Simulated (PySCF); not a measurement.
Electron correlation in Po(2+) (polonium, charge +2)

[Xe] 4f14 5d10 6s2 6p2, high-spin 3P determinant. All numbers are calculated (PySCF 2.14, scalar relativity by spin-free X2C-1e, in x2c-TZVPPall with one added diffuse shell each of s, p, d, f type (12s8p7d4f, 99 functions)). Frozen: [Xe] 4f14 5d10; 4 electrons correlated.

MP2 pair energies summed by pair of shells (mhartree):

```json
{"pair": "6s-6p", "energy": "-23.71", "share (%)": "61.8"}
{"pair": "6s-6s", "energy": "-10.90", "share (%)": "28.4"}
{"pair": "6p-6p", "energy": "-3.76", "share (%)": "9.8"}
```

Total MP2 correlation energy: -38.37 mhartree.

Same-spin part -6.77 and opposite-spin part -31.60 mhartree; SCS-MP2 scales them by 1/3 and 6/5 to -40.17 mhartree.

Spin-orbit coupling is strong in this species, so the high-spin LS determinant is a model state.
